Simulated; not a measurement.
Results of a calculation; reference values are marked as such.
All-electron atom: No58+ in [Kr] 4d8 (the NIST ground configuration).

Level of theory: Dirac Kohn-Sham, BLYP, spin-unpolarised, spherical densities, point nucleus; open shells are shared between the two j in proportion to 2j + 1 (a radial shooting solver on a logarithmic mesh with Libxc functionals).

Energy parts (eV):
part                       energy
total                  -931697.73
kinetic                1249459.32
electron-nucleus      -2349207.41
Hartree                 180351.59
exchange-correlation    -12301.22

Orbitals (lengths in bohr, moments of r in powers of bohr; r(90%) holds 90 % of the orbital's charge):
orbital  occ.  eigenvalue (eV)  r(90%)
1s1/2       2        -153195.2  0.0217
2s1/2       2        -32357.27  0.0762
2p1/2       2        -31384.03  0.0654
2p3/2       4        -24880.01  0.0809
3s1/2       2        -10705.22   0.184
3p1/2       2        -10276.95   0.176
3p3/2       4        -8705.996   0.203
3d3/2       4        -8081.118   0.181
3d5/2       6        -7783.270   0.188
4s1/2       2        -4839.358   0.360
4p1/2       2        -4646.161   0.358
4p3/2       4        -4134.129   0.399
4d3/2     3.2        -3851.950   0.389
4d5/2     4.8        -3754.403   0.400

The highest occupied level is 4d5/2 at -3754.4 eV. Summed over all electrons, <r^2> = 1.655 bohr^2, which gives a Langevin (diamagnetic) susceptibility term of -1.31 x 10^-6 cm^3/mol.

Timing: the calculation behind this took 0.12 s of wall time on one thread (processor not recorded).
